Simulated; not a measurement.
One composition, many first guesses: Ga(Et)2. Multiplicity 2 throughout.

Start A:

```xyz
15

Ga     0.0640    -0.0204     0.0106
C      0.0640    -0.0204     2.2185
C     -0.5566    -1.3257     2.7018
H     -0.5078     0.8358     2.5922
H      1.0896     0.0772     2.5920
H      0.0269    -2.1809     2.3584
H     -1.5727    -1.4357     2.3163
H     -0.6028    -1.3656     3.7927
C      0.0640    -0.0204    -2.2052
C      0.4467     1.3646    -2.7151
H     -0.9291    -0.3015    -2.5734
H      0.7772    -0.7718    -2.5622
H      1.4519     1.6323    -2.3806
H     -0.2470     2.1208    -2.3387
H      0.4318     1.4117    -3.8075
```
Charge 0, spin multiplicity 2.

Level of theory: PBE0/def2-TZVP, unrestricted.

|  | start | first stationary point | final structure | point group | ΔE (kcal/mol) |
|---|---|---|---|---|---|
| A | ligands placed rigidly round Ga1: linear | very flat minimum | same bonds, bent, 119°; against C: another conformation, C–C–Ga–C torsions 10/180° against 179/180° | C1 | 0.3 |
| B | ligands placed rigidly round Ga1: bent 90 | very flat minimum | same bonds, bent, 119°; against C: another conformation, C–C–Ga–C torsions 8/180° against 179/180° | C1 | 0.3 |
| C | ligands placed rigidly round Ga1: bent 150 | minimum | same bonds, bent, 118° | C2v | 0.0 |
| D | reference geometry (rough xTB geometry) | very flat minimum | same bonds, bent, 119°; against C: another conformation, C–C–Ga–C torsions 6/180° against 179/180° | C1 | 0.3 |
| E | ligands placed rigidly round Ga1: bent 120 | minimum | same bonds, bent, 119°; against C: another conformation, C–C–Ga–C torsions 13/179° against 179/180° | C1 | 0.3 |

ΔE is the electronic energy of the final structure above the lowest one found. Bonds are judged by distance (1.2 times the sum of covalent radii, 1.32 for bridging hydrogen, 1.5 where pieces are held stiffly; atoms across a flat four-ring of two O, N, S or halogen bridges, and doubly bridged s-block atoms, are not joined). An optimiser finds the nearest stationary point, so a lower structure may exist.
